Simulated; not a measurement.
Ideal-gas functions of `C#C[SiH2]P` at 500 K and 1 bar, from a frequency run at PBE0-D4/def2-TZVP.

Molar mass 88.12 g/mol, point group C1 (symmetry number 1), electronic degeneracy 1, moments of inertia 52.647, 224.652, 267.65 u Å². Harmonic wavenumbers (cm⁻¹, unscaled): 99, 138, 235, 305, 450, 461, 637, 672, 689, 727, 730, 758, 835, 940, 1088, 2161, 2227, 2233, 2400, 2414, 3465.

Use S(trans) = R[1.5 ln M + 2.5 ln T − 1.1517]; rotational temperatures θ = 24.2544 K / I; S(rot) = R[ln(√π/σ · √(T³/θAθBθC)) + 1.5]; for each mode x = 1.438777 ν̃/T, S = R[x/(eˣ − 1) − ln(1 − e⁻ˣ)] and H = RT x/(eˣ − 1); 1 cm⁻¹ = 0.0119627 kJ/mol; R = 8.31446 J/(mol·K).

Task: By hand: the entropy, in J/(mol·K).

Result: Translation 175.5. Rotation: θ = 0.4607, 0.108, 0.0906 K, giving 117.2. Vibration, mode by mode: 18.78, 16.05, 11.72, 9.66, 6.72, 6.55, 4.35, 4.02, 3.86, 3.54, 3.52, 3.30, 2.78, 2.19, 1.56, 0.12, 0.10, 0.10, 0.07, 0.06, 0.00, in all 99.1. Electronic 0.0. Sum 391.8 J/(mol·K).

Task: By hand: H − E and G − E in kJ/mol, counted from the electronic energy.

Result: Zero-point energy ½ × 23664 × 0.0119627 = 141.5; thermal vibration 26.8; translation, rotation and pV give 4 RT = 16.6. H − E = 184.9 kJ/mol, and G − E = 184.9 − 500 × 391.8/1000 = -11.0 kJ/mol.

Vibration gives 25 % of the entropy, 34.8 J/(mol·K) of it from the modes under 150 cm⁻¹: soft modes count most, and the harmonic formula is weakest for them. The sum counts one conformer and one mirror image; others add a mixing term.

Wall times of runs on this molecule (9 atoms): PBE0-D4/def2-TZVP relaxation, 33 s; PBE0-D4/def2-TZVP vibrational analysis, 2.7 min. They ran on 2 threads of Arm Neoverse V1. The hosts were shared, so the times are rough. The program was a development build.
